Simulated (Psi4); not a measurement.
H$_{12}$Si$_{6}$, charge -1, quartet, at a GFN2-xTB geometry of the parent state (a state made from the parent by changing its charge; the spin is typed, not shown lowest) (a gas-phase anion, which may not be bound at this level).

Psi4 was given this input:
```
memory 2 GB

molecule {
-1 4
Si   -1.21516116    1.23999611   -1.17463270
Si    0.80403189    2.05772008   -0.41715367
Si    2.42861176    0.44259627   -0.09946229
Si    1.19177985   -1.27043164    0.94405368
Si   -0.94227592   -2.20582581    0.59193570
Si   -2.21677236   -0.31565020    0.20243921
H    -0.96905528    0.58538924   -2.48224425
H    -2.14530204    2.31007172   -1.61054456
H     1.17894412    3.24545570   -1.21981534
H     0.50759624    2.72598231    0.87598887
H     2.69753108   -0.10575439   -1.46998374
H     3.72278021    1.23129048   -0.01133908
H     2.13564072   -2.38179458    1.28870443
H     1.00489235   -0.67368819    2.31873475
H    -1.93303297   -3.21234037    1.14871674
H    -0.81702648   -2.86705429   -0.74911782
H    -2.46905424    0.38730253    1.48652544
H    -3.61691061   -0.52252732   -0.23614437
}

set {
  basis sto-3g
  reference uks
}

energy('r2scan')
print_variables()
```

### Question
What <S^2> does R2SCAN/STO-3G in Psi4 give?

### Answer
3.760

### Question
Estimate the total energy that R2SCAN/STO-3G returns for this input.

### Answer
-1723.5138 Eh

### Question
Give the nuclear repulsion energy at the level R2SCAN/STO-3G.

### Answer
677.5695 Eh

### Question
Predict the number of basis functions from R2SCAN/STO-3G.

### Answer
66

A gas-phase anion may not be bound at this level; its values then depend on the basis.

These values belong to the state on which the SCF converged, which isn't shown to be the lowest.

### Question
Roughly what does it cost on one core?

### Answer
about 60 core-seconds (a rough figure).
